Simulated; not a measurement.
`[SiH3]C(Cl)Cl` + `NC(Cl)=[Se]` → `[SiH3]NC(Cl)=[Se]` + `ClCCl` at 500 K and 1 bar (ligand exchange at the Si–C bond).

Isolated molecules relaxed with PBE0-D4/def2-TZVP; ΔE leaves out vibrations. CCSD(T)/CBS is the MP2 limit (def2-TZVPP, def2-QZVPP) plus CCSD(T) − MP2 in def2-TZVPP, frozen cores. This one scheme is used for every species. For Se outer-core shells are correlated without core-valence functions, which leaves a few kJ/mol of doubt a bond. Scalar relativity is left out up to krypton. One conformer a species, not always the lowest.

```json
{"species": "`[SiH3]C(Cl)Cl`", "CCSD(T)/CBS energy (Eh)": "-1249.07910", "H − E (kJ/mol)": "154.7", "S (J/(mol·K))": "381.4"}
{"species": "`NC(Cl)=[Se]`", "CCSD(T)/CBS energy (Eh)": "-2954.42713", "H − E (kJ/mol)": "121.0", "S (J/(mol·K))": "349.6"}
{"species": "`[SiH3]NC(Cl)=[Se]`", "CCSD(T)/CBS energy (Eh)": "-3244.72566", "H − E (kJ/mol)": "175.2", "S (J/(mol·K))": "416.6"}
{"species": "`ClCCl`", "CCSD(T)/CBS energy (Eh)": "-958.80256", "H − E (kJ/mol)": "101.1", "S (J/(mol·K))": "300.0"}
```

H − E and S are ideal-gas, rigid-rotor, harmonic terms from PBE0-D4/def2-TZVP, for one conformer and one mirror image of each species. 1 Eh = 2625.50 kJ/mol, R = 8.31446 J/(mol·K).

By hand: ΔE, ΔH, ΔS and ΔG.

ΔE = (-3244.72566) + (-958.80256) − (-1249.07910) − (-2954.42713) = -0.02199 Eh = -57.7 kJ/mol. Δ(H − E) = 175.2 + 101.1 − 154.7 − 121.0 = 0.6, so ΔH = -57.1 kJ/mol. ΔS = 416.6 + 300.0 − 381.4 − 349.6 = -14.4 J/(mol·K). ΔG = -57.1 − 500 × (-14.4)/1000 = -49.9 kJ/mol.

By hand: the equilibrium constant, and the temperature at which ΔG would vanish if ΔH and ΔS stayed fixed.

log₁₀ K = −ΔG/(RT ln 10) = 5.2. ΔG = 0 at ΔH/ΔS = 3965 K, far beyond where these terms or the molecules hold.

The number of gas molecules stays the same, so ΔS is small and ΔH decides. A doubt of 5 kJ/mol in ΔE shifts log₁₀ K by 0.5 here. Other conformers and mirror images would add mixing entropy, several J/(mol·K) or more a flexible species. These are equilibria of isolated gas molecules and say nothing of rates. Largest T1 diagnostic: 0.016 (customary marks: 0.02 for closed shells, 0.045 for open ones).

Wall times of runs on species here (5 to 9 atoms): PBE0-D4/def2-TZVPP single point (4 runs), 1.4 to 5.5 s each on 2 to 4 threads; MP2/def2-QZVPP single point (3 runs), 15 to 34 s each on 2 to 4 threads; PBE0-D4/def2-TZVP relaxation (4 runs), 8.5 to 51 s each on 2 to 4 threads; CCSD(T)/def2-QZVPP single point, 24 s on 4 threads; CCSD(T)/def2-TZVPP single point (4 runs), 3.8 s to 4.8 min each on 2 to 4 threads; PBE0-D4/def2-TZVP vibrational analysis (4 runs), 12 s to 2.8 min each on 2 to 4 threads. They ran on various AMD EPYC, Arm Neoverse and Intel Xeon processors (where recorded). Some hosts were shared, so the times are rough. The program was a development build.
